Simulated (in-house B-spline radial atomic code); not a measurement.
Inner levels of einsteinium as electrons are removed. A shift is the extra binding of the orbital against the neutral atom ([Rn] 5f5/2(6) 5f7/2(5) 7s2). The density at the nucleus is averaged over the nuclear charge. Computed with a B-spline radial code for spherical atoms: Dirac-Hartree-Fock, jj configuration that fills j = l - 1/2 first, finite nuclei.

A number in brackets counts the electrons of a j subshell.

| ion | configuration | shift of 2p1/2 (eV) | shift of 4p1/2 (eV) | shift of 2p3/2 (eV) | radius of 2p1/2 (bohr) | radius of 4p1/2 (bohr) | radius of 2p3/2 (bohr) | Σ<r²> (bohr²) | change of density at nucleus (bohr⁻³) |
| --- | --- | --- | --- | --- | --- | --- | --- | --- | --- |
| Es49+ | [Kr] 4d10 4f5/2(4) | 2273.43 | 2044.84 | 2271.66 | 0.040305 | 0.26787 | 0.05149 | 2.4228 | -17833 |
| Es50+ | [Kr] 4d10 4f5/2(3) | ? | ? | ? | ? | ? | ? | ? | ? |
| Es51+ | [Kr] 4d10 4f5/2(2) | 2475.2 | 2208.52 | 2474.66 | 0.040308 | 0.26583 | 0.051495 | 2.2159 | -15268.6 |
| Es52+ | [Kr] 4d10 4f5/2(1) | 2578.27 | 2291.58 | 2578.36 | 0.040309 | 0.26481 | 0.051497 | 2.1169 | -13935.7 |
| Es53+ | [Kr] 4d10 | 2682.79 | 2375.47 | 2683.52 | 0.040311 | 0.26378 | 0.051499 | 2.0207 | -12568.8 |
| Es54+ | [Kr] 4d3/2(4) 4d5/2(5) | 2792.16 | 2457.43 | 2790.65 | 0.040307 | 0.26289 | 0.05149 | 1.9104 | -10841 |
| Es55+ | [Kr] 4d3/2(4) 4d5/2(4) | 2902.7 | 2539.99 | 2898.9 | 0.040304 | 0.262 | 0.051481 | 1.8024 | -9083.68 |
| Es56+ | [Kr] 4d3/2(4) 4d5/2(3) | ? | ? | ? | ? | ? | ? | ? | ? |
| Es57+ | [Kr] 4d3/2(4) 4d5/2(2) | ? | ? | ? | ? | ? | ? | ? | ? |
| Es58+ | [Kr] 4d3/2(4) 4d5/2(1) | 3241.33 | 2791.23 | 3230.31 | 0.040293 | 0.25934 | 0.051454 | 1.4903 | -3633.06 |
| Es59+ | [Kr] 4d3/2(4) | 3356.55 | 2876.16 | 3343 | 0.04029 | 0.25845 | 0.051444 | 1.3902 | -1756.4 |
| Es60+ | [Kr] 4d3/2(3) | 3474.72 | 2955.75 | 3461.76 | 0.040282 | 0.25755 | 0.051434 | 1.2961 | 322.17 |
| Es61+ | [Kr] 4d3/2(2) | 3594.06 | 3035.88 | 3581.71 | 0.040274 | 0.25666 | 0.051423 | 1.2038 | 2433.1 |

(1) Fill in the row of Es50+.

(2) Fill in the row of Es56+.

(3) Fill in the row of Es57+.

Answers

(1) shift of 2p1/2 (eV): 2373.59; shift of 4p1/2 (eV): 2126.27; shift of 2p3/2 (eV): 2372.43; radius of 2p1/2 (bohr): 0.040306; radius of 4p1/2 (bohr): 0.26685; radius of 2p3/2 (bohr): 0.051492; Σ<r²> (bohr²): 2.3178; change of density at nucleus (bohr⁻³): -16567.7.

(2) shift of 2p1/2 (eV): 3014.4; shift of 4p1/2 (eV): 2623.14; shift of 2p3/2 (eV): 3008.26; radius of 2p1/2 (bohr): 0.040301; radius of 4p1/2 (bohr): 0.26111; radius of 2p3/2 (bohr): 0.051472; Σ<r²> (bohr²): 1.6963; change of density at nucleus (bohr⁻³): -7296.69.

(3) shift of 2p1/2 (eV): 3127.28; shift of 4p1/2 (eV): 2706.89; shift of 2p3/2 (eV): 3118.73; radius of 2p1/2 (bohr): 0.040297; radius of 4p1/2 (bohr): 0.26022; radius of 2p3/2 (bohr): 0.051463; Σ<r²> (bohr²): 1.5923; change of density at nucleus (bohr⁻³): -5479.6.

Timing: 14 timed runs behind this took 0.33 to 1.7 s of wall time each (median 0.46 s), on one thread (processor not recorded).
